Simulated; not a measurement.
An input meant for the cluster Ba6O5 (charge 0, singlet).

```yaml
crystal:
  periodic: [false, false, false]
  atoms:
    - {symbol: Ba, position_ang: [-2.244176, -2.093170, -0.011712]}
    - {symbol: Ba, position_ang: [-2.189056, 1.799185, 1.176099]}
    - {symbol: Ba, position_ang: [1.827389, 1.931873, -0.047336]}
    - {symbol: Ba, position_ang: [1.776713, -1.621609, -1.132825]}
    - {symbol: Ba, position_ang: [-1.267028, 0.831790, -2.667770]}
    - {symbol: Ba, position_ang: [0.934847, -0.738930, 2.377157]}
    - {symbol: O, position_ang: [2.565072, -0.242772, 0.676326]}
    - {symbol: O, position_ang: [-2.410285, 0.227396, -0.635573]}
    - {symbol: O, position_ang: [0.071748, 1.447118, 1.619848]}
    - {symbol: O, position_ang: [0.913439, 0.565012, -1.889224]}
    - {symbol: O, position_ang: [0.021337, -2.105884, 0.535020]}
basis:
  gaussian: {orbitals: def2-SVP}
hamiltonian: {xc: {name: revPBE0}, dispersion: d3bjatm}
outputs: {forces: true}
output: {forces: true}
```

```sh
$ dft run in.yaml --threads 4 --pin off --events-out ev --progress --plain --max-ram 6963MiB
```

It prints (some lines left out):

```
Error: YAML parse error: error: line 18 column 1: unknown field `outputs`, expected one of crystal, accuracy, basis, kpoints, hamiltonian, magnetization, projection, total_charge, correlation, batch, efield, external_charges, scf, relax, neb, saddle, md, ramp, phonons, dielectric, real_time, elastic, magnetic_configurations, gw, evaluate, workflow, output, checkpoint, execution
16 |   gaussian: {orbitals: def2-SVP}
17 | hamiltonian: {xc: {name: revPBE0}, dispersion: d3bjatm}
18 | outputs: {forces: true}
19 | output: {forces: true}
```

In this input the input holds a key that doesn't belong there. The program refused the input.

The calculation behind this (11 atoms in its input) lasted 0.05 s of wall time on 4 threads of Arm Neoverse V1. The host was shared, and the program was a development build.
